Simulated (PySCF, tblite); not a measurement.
Isomers of C4H10ClNSi2. Calculated harmonic vibrations of the isolated species, GFN2-xTB (tblite), most abundant isotopes, no scaling. Errors from tens to a few hundred cm⁻¹ against measured bands are possible. Modes of hydrogen on silicon can be 10 to 20 % off. One conformer each.

Electronic energies: PBE0/pcSseg-1 single points on the GFN2-xTB geometries (PySCF, gas phase).

| SMILES | electronic energy, lowest = 0 (kJ/mol) |
| --- | --- |
| N#CC[C@@H](CCl)[SiH2][SiH3] | 185.6 |
| N#CC[Si@@H](Cl)CC[SiH3] | 0.0 |
| C[Si@@H](CC#N)[SiH2]CCl | 104.2 |
| N#CC[C@@H]([SiH3])[SiH2]CCl | 172.6 |

How do GFN2-xTB zero-point energies change the relative energies?

```
                     SMILES  ZPE (kJ/mol)  of it from modes above 1550 cm⁻¹  electronic (kJ/mol)  with ZPE, lowest = 0 (kJ/mol)  lowest mode (cm⁻¹)  rings
    N#CC[Si@@H](Cl)CC[SiH3]         326.8                             175.2                  0.0                            0.0                  29      0
    C[Si@@H](CC#N)[SiH2]CCl         327.5                             179.6                104.2                          104.8                  24      0
N#CC[C@@H]([SiH3])[SiH2]CCl         319.0                             170.8                172.6                          164.8                  22      0
N#CC[C@@H](CCl)[SiH2][SiH3]         321.3                             169.2                185.6                          180.0                  29      0
```

The zero-point energies span 8.5 kJ/mol, from `N#CC[C@@H]([SiH3])[SiH2]CCl` to `C[Si@@H](CC#N)[SiH2]CCl`. The order is unchanged.

And how do the electronic energies of GFN2-xTB itself compare?

`N#CC[Si@@H](Cl)CC[SiH3]` 0.0; `C[Si@@H](CC#N)[SiH2]CCl` 156.5; `N#CC[C@@H]([SiH3])[SiH2]CCl` 133.9; `N#CC[C@@H](CCl)[SiH2][SiH3]` 126.7 kJ/mol, lowest = 0. Against the energies above, taken from the same isomer `N#CC[Si@@H](Cl)CC[SiH3]`, the largest difference is 58.9 kJ/mol.

Wall times with 18 atoms in the input: PBE0/pcSseg-1 NMR shielding in PySCF (4 runs), 57 to 93 s each. They ran on one thread of various AMD EPYC and Arm Neoverse processors. Each time covers all that its run computed. The hosts were shared with other jobs, which can slow a run.
